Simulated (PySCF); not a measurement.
C6H7Cl.
Cartesian coordinates in Å at the GFN2-xTB level; atoms count from 1:
```
atom  x, y, z in Å
C1     1.200   -1.616    0.242
C2     0.239   -0.709    0.155
C3    -1.248   -0.734    0.424
C4    -1.305    0.753    0.012
C5     0.185    0.698   -0.231
C6     1.049    1.617   -0.637
Cl7    2.729    1.308   -0.843
H8     2.221   -1.386   -0.005
H9     0.990   -2.623    0.565
H10   -1.811   -1.408   -0.219
H11   -1.514   -0.931    1.461
H12   -1.603    1.438    0.804
H13   -1.895    0.962   -0.878
H14    0.763    2.631   -0.871
```

Vertical excitations from PySCF (density fitting, frozen core in the response, grid level 2 and gas phase unless stated; continuum runs use non-equilibrium linear response for the excitations) on a GFN2-xTB geometry. Reference run:

```tsv
settings	S1, eV (f)	S2, eV (f)	S3, eV (f)	S4, eV (f)	S5, eV (f)	S6, eV (f)	T1, eV (Tamm–Dancoff)	mean α (au)
PBE0/def2-SVPD, full TDDFT, 6 singlets	4.97 (0.279)	5.99 (0.000)	6.09 (0.002)	6.37 (0.105)	6.39 (0.005)	6.76 (0.003)	2.83	86.4
```

Question: What do these settings give: PBE0/pcSseg-0, fitting basis def2-universal-jkfit, start guess atom, full TDDFT, 12 singlets?

Answer: 
| settings | S1, eV (f) | S2, eV (f) | S3, eV (f) | S4, eV (f) | S5, eV (f) | S6, eV (f) | T1, eV (Tamm–Dancoff) | mean α (au) |
| --- | --- | --- | --- | --- | --- | --- | --- | --- |
| PBE0/pcSseg-0, fitting basis def2-universal-jkfit, start guess atom, full TDDFT, 12 singlets | 5.29 (0.304) | 6.17 (0.000) | 6.62 (0.111) | 6.96 (0.005) | 7.22 (0.000) | 7.28 (0.001) | 2.93 | 66.3 |

S1 moves by +0.32 eV. States are counted by energy in each run and needn't keep their character from row to row.

Question: Which orbital pairs make up S1 in each run, and how does it sit against the orbital gap?

Answer: 
```
                                                                                    settings  S1 configurations (weight)  S1 (eV)  orbital gap (eV)  S1 − gap (eV)
                                                      PBE0/def2-SVPD, full TDDFT, 6 singlets                    H→L 0.97     4.97              5.31          -0.34
PBE0/pcSseg-0, fitting basis def2-universal-jkfit, start guess atom, full TDDFT, 12 singlets                    H→L 0.97     5.29              5.48          -0.19
```

Wall times with 14 atoms in the input: TDDFT PBE0/pcSseg-0, 8.1 s; TDDFT PBE0/def2-SVPD, 23 s. They ran on one thread of Arm Neoverse V2. Each time covers all that its run computed. The hosts were shared, so the times are rough.
